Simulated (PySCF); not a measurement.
Precursor series Zn OH-N(CH3)2. All species are isolated molecules in the gas phase. One relaxed conformer stands for each flexible species; it need not be the lowest.

The LUMO from two functionals at the same geometries (BP86-D3(BJ)/def2-SVP), both in PySCF: PBE-D3(BJ)/def2-TZVP and B3LYP-D3(BJ)/def2-TZVP. B3LYP has the VWN-RPA correlation part, as in Gaussian. 

```json
[
 {"species": "0 of 2 OH replaced by N(CH3)2 ([Zn(OH)2])", "PBE-D3(BJ)/def2-TZVP (eV)": "-2.05", "B3LYP-D3(BJ)/def2-TZVP (eV)": "-1.52"},
 {"species": "1 of 2 OH replaced by N(CH3)2 ([Zn(OH)(N(CH3)2)])", "PBE-D3(BJ)/def2-TZVP (eV)": "-1.62", "B3LYP-D3(BJ)/def2-TZVP (eV)": "-1.09"},
 {"species": "2 of 2 OH replaced by N(CH3)2 ([Zn(N(CH3)2)2])", "PBE-D3(BJ)/def2-TZVP (eV)": "-1.11", "B3LYP-D3(BJ)/def2-TZVP (eV)": "-0.55"}
]
```

Over these rows, drawn at random from the members with no instability flagged (it was tested for open shells, ions and some series alone), PBE minus B3LYP-D3(BJ): mean -0.54 eV, from -0.56 eV to -0.52 eV.
